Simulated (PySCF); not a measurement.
Job file and geometry (Å, from GFN2-xTB) of an NMR shielding run on `C(=C(\B)CF)(/Br)C(C)C`, C6H11BBrF, GIAO PBE0/pcSseg-1 NMR shielding, non-relativistic, gas phase (PySCF); density fitting, a coarse starting grid and PySCF grid level 2 are the driver's defaults:

```
$ OMP_NUM_THREADS=1 python probes_run.py task.json out

{"job": {"kind": "nmr", "xc": "PBE0", "basis": "pcSseg-1"}, "charge": 0, "multiplicity": 1}
B      1.606988     1.612828    -0.454117
C      1.409360     0.116547    -0.100641
C      2.656931    -0.691313     0.164810
F      3.775674    -0.084438    -0.345445
C      0.209569    -0.463032     0.044474
Br     0.102141    -2.289873     0.631865
C     -1.128656     0.191008    -0.114535
C     -2.016502    -0.590739    -1.083982
C     -1.815935     0.346778     1.244409
H      2.496306     2.184732     0.038755
H      0.900565     2.165047    -1.201163
H      2.605740    -1.680646    -0.305546
H      2.829129    -0.809872     1.242877
H     -0.949496     1.187400    -0.526265
H     -2.932888    -0.036621    -1.271892
H     -2.283252    -1.560941    -0.671520
H     -1.503891    -0.743971    -2.031422
H     -2.769874     0.853875     1.122111
H     -1.195927     0.931382     1.921363
H     -2.001131    -0.627474     1.692829
```

Question: Write the output of this run.

Answer: 
```
coarse grid: 76088 points
cycle   1  E = -2932.9550422039  dE = -2.925e-01  |g| = 8.892e-01  |ddm| = 4.075e+00
cycle   2  E = -2932.9060263649  dE =  4.902e-02  |g| = 8.706e-01  |ddm| = 1.204e+00
cycle   3  E = -2933.0193056026  dE = -1.133e-01  |g| = 2.533e-01  |ddm| = 9.518e-01
cycle   4  E = -2933.0307487285  dE = -1.144e-02  |g| = 9.891e-02  |ddm| = 3.019e-01
cycle   5  E = -2933.0330387233  dE = -2.290e-03  |g| = 2.131e-02  |ddm| = 1.097e-01
cycle   6  E = -2933.0331244264  dE = -8.570e-05  |g| = 5.376e-03  |ddm| = 2.008e-02
cycle   7  E = -2933.0331300591  dE = -5.633e-06  |g| = 1.234e-03  |ddm| = 5.474e-03
final grid: 162232 points
cycle   8  E = -2933.0331213653  dE =  3.118e-07  |g| = 1.737e-03  |ddm| = 4.610e-03
cycle   9  E = -2933.0331203202  dE =  1.045e-06  |g| = 2.701e-03  |ddm| = 5.592e-03
cycle  10  E = -2933.0331221621  dE = -1.842e-06  |g| = 2.832e-04  |ddm| = 3.409e-03
cycle  11  E = -2933.0331221807  dE = -1.868e-08  |g| = 7.251e-05  |ddm| = 3.062e-04
cycle  12  E = -2933.0331221819  dE = -1.151e-09  |g| = 1.267e-05  |ddm| = 6.710e-05
cycle  13  E = -2933.0331221819  dE = -3.456e-11  |g| = 4.551e-06  |ddm| = 1.513e-05
converged SCF energy = -2933.0331221819

GIAO shielding tensors (ppm)
atom      isotropic    diamagn.    paramagn.     s11        s22        s33       span
  0 B       28.399     193.461    -165.062    -29.201    -18.014    132.410    161.611
  1 C       30.918     254.730    -223.812    -61.830     18.161    136.423    198.253
  2 C       96.506     243.313    -146.807     61.880     76.673    150.965     89.085
  3 F      420.697     467.839     -47.141    388.753    411.374    461.965     73.212
  4 C        9.500     259.877    -250.376    -79.998     28.173     80.326    160.324
  5 Br    2108.804    3124.174   -1015.370   1526.447   2208.861   2591.103   1064.656
  6 C      145.085     243.454     -98.368    128.177    141.493    165.586     37.410
  7 C      163.412     246.926     -83.514    150.620    154.740    184.876     34.255
  8 C      160.003     247.250     -87.247    142.379    151.200    186.429     44.050
  9 H       24.430      30.198      -5.768     18.344     26.457     28.488     10.144
 10 H       24.104      31.273      -7.169     16.925     25.883     29.504     12.579
 11 H       25.957      29.666      -3.709     19.680     24.964     33.228     13.548
 12 H       25.929      28.687      -2.758     20.969     26.603     30.215      9.246
 13 H       28.278      33.802      -5.524     24.094     26.631     34.108     10.014
 14 H       30.687      29.482       1.205     26.330     27.735     37.996     11.666
 15 H       29.999      30.789      -0.790     24.807     32.076     33.113      8.306
 16 H       30.485      30.173       0.312     26.418     27.993     37.043     10.625
 17 H       30.507      29.727       0.780     26.331     27.598     37.592     11.261
 18 H       30.914      30.493       0.421     26.716     28.428     37.599     10.883
 19 H       30.110      30.761      -0.651     25.256     31.898     33.175      7.919
```

Relativistic effects, spin–orbit coupling among them, are left out; they matter for Br and for the light atoms bonded to it.

Size and cost of the density-fitted run: 232 basis functions, 2.1 min wall time on 1 thread of an Arm Neoverse N1, shared host; peak memory 1 GiB.
